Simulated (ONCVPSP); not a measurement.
# PBE ONCV dataset for Au (Z = 79), scalar-relativistic all-electron reference.

gold, optimised norm-conserving Vanderbilt (ONCV), made with ONCVPSP 4.0.1 (PBE, scalar-relativistic). Core [Kr] 4d10 4f14, reference 5s2 5p6 5d10 6s0.5 (charge +0.5). Waves: 5s+6s: rc 1.55 bohr, ncon 5, nbas 9, qcut 7.3 1/bohr, 3 projectors, debl 3.5 Ha; 5p: rc 0.45 bohr, ncon 5, nbas 9, qcut 21 1/bohr, 2 projectors, debl 3.3 Ha; 5d: rc 1.40 bohr, ncon 4, nbas 8, qcut 7.2 1/bohr, 2 projectors, debl 2.8 Ha. Local part: polynomial inside 0.30 bohr (lpopt 4, dvloc0 0 Ha). Core correction: none.

All-electron outer shells of the reference configuration (PBE, scalar-relativistic, ld1.x):

```json
{"shell": "5s", "level (eV)": "-112.47", "outermost node (bohr)": "0.48", "outermost maximum (bohr)": "0.84"}
{"shell": "4f", "level (eV)": "-85.19", "outermost node (bohr)": "–", "outermost maximum (bohr)": "0.37"}
{"shell": "5p", "level (eV)": "-63.91", "outermost node (bohr)": "0.52", "outermost maximum (bohr)": "0.96"}
{"shell": "5d", "level (eV)": "-10.96", "outermost node (bohr)": "0.56", "outermost maximum (bohr)": "1.21"}
{"shell": "6s", "level (eV)": "-9.38", "outermost node (bohr)": "1.11", "outermost maximum (bohr)": "2.27"}
```

Is a potential produced?

No. ONCVPSP 4.0.1 stopped with "oncvpsp: lschvkbb ERROR 2 1 100": the bound-state solver with the separable projectors failed. The 5p radius of 0.45 bohr lies inside the outermost node of the all-electron wave at 0.52 bohr.

Run time: the ONCVPSP run behind this lasted 4.1 s of wall time on one thread (processor not recorded). Command: `oncvpsp.x < Au.dat > Au.out`.
